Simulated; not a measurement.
Species: Lv. Configuration: [Rn] 5f14 6d10 7s2 7p4 (a chosen configuration; the ground configuration is not known).

Calculated with a radial shooting solver on a logarithmic mesh with Libxc functionals: Dirac Kohn-Sham, BLYP, spin-unpolarised, spherical densities, finite nucleus; open shells fill j = l - 1/2 first; Fermi nuclear charge, rms radius 6.12 fm (estimated from 0.836 A^(1/3) + 0.57 fm).

Energy parts (Ry):
total: -104482.7351
kinetic: 155836.2763
electron-nucleus: -295497.8123
Hartree: 36696.7148
exchange-correlation: -1517.9139

Orbitals (lengths in bohr, moments of r in powers of bohr; r(max) is where P^2 peaks; r(90%) holds 90 % of the orbital's charge):
| orbital | occ. | eigenvalue (Ry) | r(90%) | r(max) | <1/r> | <r^4> |
|---|---|---|---|---|---|---|
| 1s1/2 | 2 | -15507.72 | 0.0176 | 0.004763 | 204.4 | 4.950e-08 |
| 2s1/2 | 2 | -3208.355 | 0.0610 | 0.03223 | 55.60 | 5.759e-06 |
| 2p1/2 | 2 | -3140.341 | 0.0509 | 0.02032 | 57.03 | 2.895e-06 |
| 2p3/2 | 4 | -2161.257 | 0.0699 | 0.03314 | 30.00 | 9.977e-06 |
| 3s1/2 | 2 | -867.2784 | 0.149 | 0.09351 | 19.23 | 0.0002101 |
| 3p1/2 | 2 | -831.0967 | 0.141 | 0.08445 | 19.46 | 0.0001660 |
| 3p3/2 | 4 | -592.8736 | 0.176 | 0.1091 | 12.29 | 0.0004036 |
| 3d3/2 | 4 | -533.3818 | 0.155 | 0.08219 | 12.19 | 0.0002406 |
| 3d5/2 | 6 | -494.6787 | 0.164 | 0.08808 | 11.21 | 0.0002987 |
| 4s1/2 | 2 | -252.5725 | 0.309 | 0.2075 | 8.117 | 0.003929 |
| 4p1/2 | 2 | -234.1716 | 0.305 | 0.2012 | 8.098 | 0.003720 |
| 4p3/2 | 4 | -165.4876 | 0.368 | 0.2460 | 5.671 | 0.007928 |
| 4d3/2 | 4 | -136.3054 | 0.363 | 0.2320 | 5.504 | 0.007401 |
| 4d5/2 | 6 | -125.6850 | 0.379 | 0.2432 | 5.154 | 0.008813 |
| 4f5/2 | 6 | -87.49813 | 0.360 | 0.1976 | 4.946 | 0.006997 |
| 4f7/2 | 8 | -84.33662 | 0.367 | 0.2023 | 4.816 | 0.007585 |
| 5s1/2 | 2 | -68.20460 | 0.594 | 0.4116 | 3.753 | 0.05538 |
| 5p1/2 | 2 | -59.71663 | 0.606 | 0.4134 | 3.669 | 0.05920 |
| 5p3/2 | 4 | -39.52200 | 0.728 | 0.4962 | 2.730 | 0.1239 |
| 5d3/2 | 4 | -27.01769 | 0.776 | 0.5097 | 2.532 | 0.1580 |
| 5d5/2 | 6 | -24.23855 | 0.811 | 0.5322 | 2.387 | 0.1891 |
| 5f5/2 | 6 | -9.31169 | 0.947 | 0.5619 | 2.045 | 0.3492 |
| 5f7/2 | 8 | -8.68476 | 0.970 | 0.5737 | 1.991 | 0.3839 |
| 6s1/2 | 2 | -13.73981 | 1.18 | 0.8033 | 1.701 | 0.8751 |
| 6p1/2 | 2 | -10.49530 | 1.26 | 0.8356 | 1.598 | 1.108 |
| 6p3/2 | 4 | -5.88512 | 1.57 | 1.023 | 1.197 | 2.700 |
| 6d3/2 | 4 | -2.03969 | 2.00 | 1.182 | 0.9575 | 7.097 |
| 6d5/2 | 6 | -1.63212 | 2.15 | 1.250 | 0.8887 | 9.548 |
| 7s1/2 | 2 | -1.46341 | 2.86 | 1.754 | 0.6598 | 29.31 |
| 7p1/2 | 2 | -0.70457 | 3.52 | 1.995 | 0.5458 | 67.46 |
| 7p3/2 | 2 | -0.25852 | 5.31 | 2.766 | 0.3626 | 347.2 |

The highest occupied level is 7p3/2 at -3.517 eV. The density falls to 0.001 e/bohr^3 at r = 4.86 bohr.

Timing: the run behind this took 0.43 s (wall time) on one thread (processor not recorded).
